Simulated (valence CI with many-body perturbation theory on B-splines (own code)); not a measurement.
Values are calculated unless marked as measured or tabulated.
## Basis-set convergence for No37+

Method: configuration interaction combined with many-body perturbation theory (CI+MBPT): five valence electrons over a frozen Dirac-Fock core [Kr] 4d10 4f14, radial functions for each j: 9 s, 9 p, 8 d, 6 f, 3 g, 1 h, with the one-electron correlation potential Σ1 (screened to all orders), the two-electron term Σ2, the three-electron term Σ3, Breit, model QED; selected single and double excitations, second order for the rest, scaled by the run's own slope (own B-spline code, finite nucleus).

No measured spectrum was set against this ion. As an estimate, large intervals hold to a few tenths of a per cent, small ones and those within an open d or f shell to about a per cent. The list stops below the first excitations out of the core.

The reference run has the lowest level (5s^2 5p1/2^2 5p3/2) J=3/2 and an ionisation energy of 1339.14 eV. Its largest variational space holds 20000 state functions.

Levels are named by their leading jj configuration (3d3/2^4 stands for four electrons in 3d with j = 3/2), which in mixed levels can hold well under half, so a name can repeat and another be missing.

Changed runs:
A. basis 6 s, 6 p, 5 d, 3 f, 1 g
B. basis 5 s, 5 p, 4 d, 2 f

Excitation energies of the reference run in cm⁻¹, and shifts in cm⁻¹:

| Level | Reference | A | B |
| --- | --- | --- | --- |
| (5s^2 5p1/2 5p3/2^2) J=3/2 | 1095440 | -199 | -533 |
| (5s^2 5p1/2^2 5d3/2) J=3/2 | 1100220 | +87 | +573 |
| (5s^2 5p1/2 5p3/2^2) J=5/2 | 1126830 | -80 | -68 |
| (5s^2 5p1/2 5p3/2^2) J=1/2 | 1168380 | -7.4 | +196 |
| (5s^2 5p1/2^2 5d5/2) J=5/2 | 1340590 | +121 | +774 |
| (5s 5p1/2^2 5p3/2^2) J=5/2 | 1815320 | -200 | -341 |
| (5s 5p1/2^2 5p3/2^2) J=1/2 | 1904620 | -48 | +187 |
| (5s 5p1/2^2 5p3/2^2) J=3/2 | 1912240 | -60 | +88 |
| Ionisation energy (eV) | 1339.14 | -0.06 | -0.17 |

Timing: 3 timed runs behind this needed 58 to 92 s of wall time each, on one thread of Arm Neoverse V2. The hosts were shared, so the times are rough.
